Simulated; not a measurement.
Gas-phase electronic energies from the program, PBE0-D4/def2-TZVP geometries. CCSD(T)/CBS is the MP2 limit (def2-TZVPP, def2-QZVPP) plus CCSD(T) − MP2 in def2-TZVPP, frozen cores. This one scheme is used for every species. DFT in def2-TZVPP. B3LYP here is the variant with VWN-RPA as its local correlation; programs differ in this. For Ge outer-core shells are correlated without core-valence functions, which leaves a few kJ/mol of doubt a bond. Scalar relativity is left out up to krypton. One conformer a species, not always the lowest.

Consider the formal exchange of groups at a Ge–S bond: `[CH3][AlH][S][GeH3]` + `CCN` → `NC[CH2][GeH3]` + `[CH3][AlH][SH]`.

```
             level  ΔE (kcal/mol)  difference from CCSD(T)/CBS
            PBE-D4           16.6                          1.0
         r2SCAN-D4           16.9                          1.3
           PBE0-D4           17.0                          1.4
          B3LYP-D4           16.9                          1.3
           ωB97X-V           16.1                          0.5
           ωB97M-V           16.1                          0.5
            B2PLYP           16.1                          0.5
               PBE           16.0                          0.4
            r2SCAN           16.8                          1.2
              PBE0           16.5                          0.9
             B3LYP           15.9                          0.3
     HF/def2-TZVPP           17.5                          1.9
    MP2/def2-TZVPP           16.0                          0.4
SCS-MP2/def2-TZVPP           16.0                          0.4
   CCSD/def2-TZVPP           15.3                         -0.3
CCSD(T)/def2-TZVPP           15.4                         -0.2
     HF/def2-QZVPP           17.5                          1.9
    MP2/def2-QZVPP           16.1                          0.5
SCS-MP2/def2-QZVPP           16.1                          0.5
      HF/CBS(def2)           17.5                          1.9
     MP2/CBS(def2)           16.2                          0.6
    CCSD/CBS(def2)           15.4                         -0.2
       CCSD(T)/CBS           15.6                            0
```

Largest T1 diagnostic among the species: 0.011.

In def2-TZVPP, CCSD(T) changes the Hartree–Fock value by −2.1 kcal/mol (the triples alone add +0.2 kcal/mol) and MP2 changes it by −1.5 kcal/mol. The D4 term adds +0.9 kcal/mol with B3LYP and +0.5 kcal/mol with PBE0; it sums over pairs of atoms, weighted by their polarisabilities, and B3LYP, whose exchange is more repulsive, gets the larger term.

CCSD(T)/CBS has its own doubt, a few kJ/mol and more with outer-core shells, so smaller differences from it don't rank the levels.

Wall times of runs on species here (8 to 13 atoms): PBE-D4/def2-TZVPP single point (4 runs), 1.2 to 3.5 s each on 2 to 4 threads; r2SCAN-D4/def2-TZVPP single point (4 runs), 2 to 6 s each on 2 to 4 threads; B97M-V/def2-TZVPP single point (3 runs), 3.3 to 7.5 s each on 2 to 4 threads; CCSD(T)/def2-QZVPP single point, 23 s on one NVIDIA H100 GPU, with 2 threads; PBE0-D4/def2-TZVP relaxation (4 runs), 7.5 s to 2.1 min each on 2 to 4 threads; CCSD(T)/def2-TZVPP single point (4 runs), 19 s to 3.4 min each on 2 to 4 threads. The processor was Arm Neoverse V2 (where recorded). Some hosts and some GPUs were shared, and the program was a development build.
